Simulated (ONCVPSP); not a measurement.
**Plane-wave convergence, ONCV potential for Pu**

plutonium, optimised norm-conserving Vanderbilt (ONCV), made with ONCVPSP 4.0.1 (PBE, scalar-relativistic). Core [Xe] 4f14 5d10 6s2, reference 5f6 6p6 7s1 7p1. Waves: 7s: rc 3.05 bohr, ncon 3, nbas 6, qcut 1.8 1/bohr, 2 projectors, debl 0.4 Ha; 6p+7p: rc 2.55 bohr, ncon 4, nbas 8, qcut 6.7 1/bohr, 2 projectors; d scattering state at 0.37 Ha: rc 3.30 bohr, ncon 4, nbas 8, qcut 2.6 1/bohr, 2 projectors, debl 0.9 Ha; 5f: rc 1.60 bohr, ncon 3, nbas 8, qcut 11.6 1/bohr, 2 projectors, debl 1.5 Ha. Local part: polynomial inside 1.40 bohr (lpopt 5, dvloc0 0 Ha). Core correction: Teter function, fcfact 1.75, rcfact 1.05.

In the d channel the program set the typed energies aside and used -0.090, 0.810 Ha.

**Question.** For each optimised wave give the share of its norm inside rc, the residual kinetic energy above qcut (Ha) and the cutoffs (Ha) for errors of 10, 1, 0.1 and 0.01 mHa per electron.

**Answer.**

```json
{"wave": "7s", "norm inside rc": "0.250", "residual KE": "2.0e-03", "10 mHa": "1.0", "1 mHa": "1.9", "0.1 mHa": "7.4", "0.01 mHa": "10.1"}
{"wave": "s projector 2", "norm inside rc": "0.194", "residual KE": "5.5e-03", "10 mHa": "1.5", "1 mHa": "4.3", "0.1 mHa": "14.1", "0.01 mHa": "26.4"}
{"wave": "6p", "norm inside rc": "0.897", "residual KE": "1.1e-08", "10 mHa": "6.3", "1 mHa": "11.2", "0.1 mHa": "14.2", "0.01 mHa": "16.4"}
{"wave": "7p", "norm inside rc": "0.029", "residual KE": "6.3e-10", "10 mHa": "2.5", "1 mHa": "7.1", "0.1 mHa": "12.0", "0.01 mHa": "15.1"}
{"wave": "d projector 1", "norm inside rc": "0.562", "residual KE": "5.0e-03", "10 mHa": "3.0", "1 mHa": "7.3", "0.1 mHa": "19.8", "0.01 mHa": "23.6"}
{"wave": "d projector 2", "norm inside rc": "0.167", "residual KE": "1.8e-02", "10 mHa": "3.7", "1 mHa": "6.0", "0.1 mHa": "12.8", "0.01 mHa": "21.3"}
{"wave": "5f", "norm inside rc": "0.698", "residual KE": "2.9e-07", "10 mHa": "39.1", "1 mHa": "47.0", "0.1 mHa": "53.4", "0.01 mHa": "58.5"}
{"wave": "f projector 2", "norm inside rc": "0.155", "residual KE": "1.1e-07", "10 mHa": "38.5", "1 mHa": "47.1", "0.1 mHa": "54.0", "0.01 mHa": "59.3"}
```

The occupied waves need 47 Ha and 53 Ha for 1 and 0.1 mHa. Note: ghosts flagged at negative energy: s at -186.7 eV, s at -2.80 eV; GHOST(+) flagged for d at 46.1 eV, p at 69.2 eV. A true bound ghost makes a file unfit for plane-wave use. 2 of 4 tests not solved or not reliable.

Cost: the ONCVPSP run behind this took 5 s (wall time) on one thread (processor not recorded).
